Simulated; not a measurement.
Wavefunction ladder for `C#[C][Hf]([F])([F])[F]`

Cartesian coordinates in Å:
```
C -2.2127 0.1554 -0.1037
C -1.0033 0.0699 -0.0467
Hf 1.1607 -0.0816 0.0545
F 1.6765 -1.8580 -0.3542
F 1.7314 0.3684 1.8038
F 1.9238 1.1154 -1.1998
H -3.2764 0.2305 -0.1538
```

Total charge 0; spin multiplicity 1. Correlated methods include outer-core shells of Hf, which these sets cover unevenly. Hf takes the def2 core potential. The structure was optimised at the PBE0-D4/def2-TZVP level. Frozen core, restricted reference, the Gaussian-basis code of the program.

```json
{"basis": "def2-SVP", "HF (Eh)": "-422.01649", "MP2 corr.": "-1.02672", "CCSD corr.": "-1.03417", "(T)": "-0.03034", "CCSD(T) total": "-423.08100"}
{"basis": "def2-TZVPP", "HF (Eh)": "-422.50704", "MP2 corr.": "-1.36252", "CCSD corr.": "-1.35907", "(T)": "-0.05359", "CCSD(T) total": "-423.91970"}
{"basis": "def2-QZVPP", "HF (Eh)": "-422.52464", "MP2 corr.": "-1.50292", "CCSD corr.": "–", "(T)": "–", "CCSD(T) total": "–"}
```

Wall-clock times of runs on this molecule (7 atoms): PBE0-D4/def2-SVP single point, 1.1 s; PBE0-D4/def2-QZVPP single point, 6 s; PBE0-D4/def2-TZVP relaxation, 23 s; CCSD(T)/def2-TZVPP single point, 3.8 min. They ran on 4 threads of Arm Neoverse V1. The hosts were shared, so the times are rough. The program was a development build.
